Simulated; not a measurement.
Neutral protactinium inside a hard spherical wall (all orbitals vanish at R), configuration held at [Rn] 5f2 6d1 7s2 and not refilled when levels cross. Method: scalar-relativistic Kohn-Sham, PBEsol, spin-polarised, spherical densities, point nucleus; open shells are filled with parallel spins first (spin-orbit coupling, left out, can overturn this in heavy ions); computed with a radial shooting solver on a logarithmic mesh with Libxc functionals. Eigenvalues in eV for spin up, with the zero of energy where the potential of the charges vanishes at infinity; a dash marks a level that is unbound or too diffuse for the functional's potential to be trusted. A positive occupied level is held by the wall or, in an anion where self-interaction has pushed it up, behind a barrier. The pressure on the wall is -dE/dV.

R (bohr)	E (hartree)	kinetic (hartree)	e(6p)	e(7s)	e(5f)	e(6d)	e(7p, empty)	e(7d, empty)	pressure (GPa)
free	-27199.2448	31882.158	-22.866	-4.425	-2.811	-2.707	-1.245	-	0
15	-27199.2448	31882.158	-22.864	-4.423	-2.809	-2.704	-1.230	1.122	0.000182
10	-27199.2421	31882.184	-22.708	-4.301	-2.653	-2.568	-0.879	3.124	0.0636
8	-27199.2252	31882.302	-22.180	-3.823	-2.121	-2.094	0.112	6.031	0.704
6	-27199.1034	31882.926	-20.358	-1.527	-0.213	-0.236	4.200	14.578	9.28
5	-27198.8423	31884.087	-18.215	2.354	2.173	2.382	10.497	25.344	41.3
4	-27197.9288	31888.007	-13.474	13.521	7.646	9.002	26.904	49.476	249
3.5	-27196.6371	31893.354	-8.368	26.982	13.348	16.469	45.049	73.718	719
3	-27193.6384	31905.026	1.519	53.927	23.455	31.030	79.074	116.47	2360
2.5	-27185.9458	31932.693	23.178	111.63	42.377	62.351	147.99	198.37	9180

Timing: 10 timed runs behind this took 0.39 to 0.5 s of wall time each (median 0.43 s), on one thread (processor not recorded).
